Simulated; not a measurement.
Program: an electronic-structure code. Geometries: PBE0-D4/def2-TZVP. ΔE: electronic, gas phase. CCSD(T)/CBS is the MP2 limit (def2-TZVPP, def2-QZVPP) plus CCSD(T) − MP2 in def2-TZVPP, frozen cores. This one scheme is used for every species. DFT in def2-TZVPP. Each species was taken in one conformer, which may not be the lowest.

`CN([SiH2]O)[SiH2]Cl` + `[SiH3]Cl` → `O[SiH3]` + `CN([SiH2]Cl)[SiH2]Cl`  (redistribution)

`CN([SiH2]O)[SiH2]Cl`:

```xyz
14

C    -0.441    1.033   -1.346
N     0.063    0.345   -0.158
Si   -1.038    0.114    1.163
O    -0.552   -1.176    2.052
Si    1.576   -0.445   -0.193
Cl    1.396   -2.465   -0.648
H    -1.281    0.498   -1.801
H     0.346    1.125   -2.098
H    -0.776    2.046   -1.104
H    -1.045    1.254    2.109
H    -2.393   -0.053    0.566
H    -0.490   -2.027    1.611
H     2.394    0.149   -1.275
H     2.241   -0.400    1.124
```

`[SiH3]Cl`:

Z-matrix (Å, degrees):
```
Si
Cl 1 2.054
H 1 1.481 2 108.5
H 1 1.481 2 108.5 3 -120.0
H 1 1.481 2 108.5 3 120.0
```

`O[SiH3]`:

Cartesian coordinates in Å:
```
O 0.127 -0.067 -1.274
Si -0.008 0.185 0.349
H 0.019 -0.961 -1.598
H -1.352 -0.207 0.856
H 0.203 1.636 0.554
H 1.011 -0.587 1.112
```

`CN([SiH2]Cl)[SiH2]Cl`:

Z-matrix (Å, degrees):
```
C
N 1 1.467
H 1 1.093 2 110.5
H 1 1.094 2 111.7 3 -120.2
H 1 1.093 2 110.7 3 118.6
Si 2 1.713 1 118.1 3 23.8
Si 2 1.716 1 117.6 3 -160.8
Cl 6 2.063 2 112.0 1 72.3
H 6 1.477 2 108.9 1 -168.8
H 6 1.480 2 109.6 1 -44.4
Cl 7 2.060 2 110.6 1 68.6
H 7 1.477 2 108.6 1 -172.3
H 7 1.480 2 111.0 1 -47.9
```

| species | PBE0-D4 energy (Eh) |
| --- | --- |
| `CN([SiH2]O)[SiH2]Cl` | -1211.75244 |
| `[SiH3]Cl` | -751.28149 |
| `O[SiH3]` | -366.99139 |
| `CN([SiH2]Cl)[SiH2]Cl` | -1596.04177 |

(1) Work out ΔE.

Largest T1 diagnostic among the species: 0.011.

Answers

(1) ΔE = (-366.99139) + (-1596.04177) − (-1211.75244) − (-751.28149) = 0.00077 Eh = +0.02 eV. CCSD(T)/CBS gives +0.01 eV.

Wall-clock times of runs on species here (5 to 14 atoms): PBE0-D4/def2-TZVPP single point (4 runs), 1 to 3 s each on 2 threads, plus one NVIDIA H100 GPU for 2 of the runs; CCSD(T)/def2-TZVPP single point (4 runs), 2.6 to 9 s each on 2 threads, plus one NVIDIA H100 GPU for 2 of the runs; PBE0-D4/def2-TZVP vibrational analysis (2 runs), 13 to 22 s each on 2 threads; PBE0-D4/def2-TZVP relaxation (4 runs), 5.5 to 75 s each on 2 threads, plus one NVIDIA H100 GPU for 2 of the runs. The processor was AMD EPYC 7R13 (where recorded). Some hosts and some GPUs were shared with other jobs. The program was a development build.
